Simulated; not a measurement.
Reactions of C2H6SeSi (`CC([SiH3])=[Se]`).

Computed with an electronic-structure code on PBE0-D4/def2-TZVP structures; ΔE is electronic, products minus reactants. CCSD(T)/CBS is the MP2 limit (def2-TZVPP, def2-QZVPP) plus CCSD(T) − MP2 in def2-TZVPP, frozen cores. This one scheme is used for every species. DFT in def2-TZVPP. For As, Ge, Se outer-core shells are correlated without core-valence functions, which leaves a few kJ/mol of doubt a bond. Scalar relativity is left out up to krypton. One conformer a species, not always the lowest.

```
                                                                                    reaction  CCSD(T)/CBS(def2) (kcal/mol)
                                                         `CC([SiH3])=[Se]` → `[SiH3]CC=[Se]`                             ?
                                               `CC([SiH3])=[Se]` + H₂S → `CC(S)=[Se]` + SiH₄                             ?
                                       `CC([SiH3])=[Se]` + `O=CO` → `O=CO[SiH3]` + `CC=[Se]`                         -19.4
                                               `CC([SiH3])=[Se]` + NH₃ → `CC(N)=[Se]` + SiH₄                          -4.7
`CC([SiH3])=[Se]` + `[OH][Ge]([OH])([Cl])[Cl]` → `C[O][Ge]([OH])([Cl])[Cl]` + `[SiH3]C=[Se]`                          17.4
                                   `CC([SiH3])=[Se]` + `CC(N)O` → `CC(N)O[SiH3]` + `CC=[Se]`                         -21.2
                                                    `CC([SiH3])=[Se]` → `CC=[Se]` + `[SiH2]`                          56.0
                                  `CC([SiH3])=[Se]` + `N[AsH2]` → `N[AsH][SiH3]` + `CC=[Se]`                             ?
                                                       `CC([SiH3])=[Se]` → `[SeH]C1C[SiH2]1`                          10.8
                                   `CC([SiH3])=[Se]` + `OC(O)O` → `COC(O)O` + `[SiH3]C=[Se]`                          15.0
```

Question: Fill in the missing values. (Best estimate.)

Answer: Computed: `CC([SiH3])=[Se]` → `[SiH3]CC=[Se]`: -1.0 kcal/mol; `CC([SiH3])=[Se]` + H₂S → `CC(S)=[Se]` + SiH₄: +2.4 kcal/mol; `CC([SiH3])=[Se]` + `N[AsH2]` → `N[AsH][SiH3]` + `CC=[Se]`: -6.5 kcal/mol.

Largest T1 diagnostic: 0.016, for `CC(N)=[Se]`.

Wall-clock times of runs on species here (3 to 14 atoms): PBE0-D4/def2-TZVPP single point (21 runs), 0.25 to 6.5 s each on 2 to 4 threads, plus one NVIDIA H100 GPU for one of the runs; MP2/def2-QZVPP single point (16 runs), 9.5 to 46 s each on 2 to 4 threads, plus one NVIDIA H100 GPU for one of the runs; PBE0-D4/def2-TZVP relaxation (21 runs), 0.6 to 72 s each on 2 to 4 threads, plus one NVIDIA H100 GPU for one of the runs; PBE0-D4/def2-TZVP vibrational analysis (17 runs), 0.9 s to 5 min each on 2 to 4 threads. They ran on various AMD EPYC, Arm Neoverse and Intel Xeon processors (where recorded). Some hosts and some GPUs were shared, and the program was a development build.
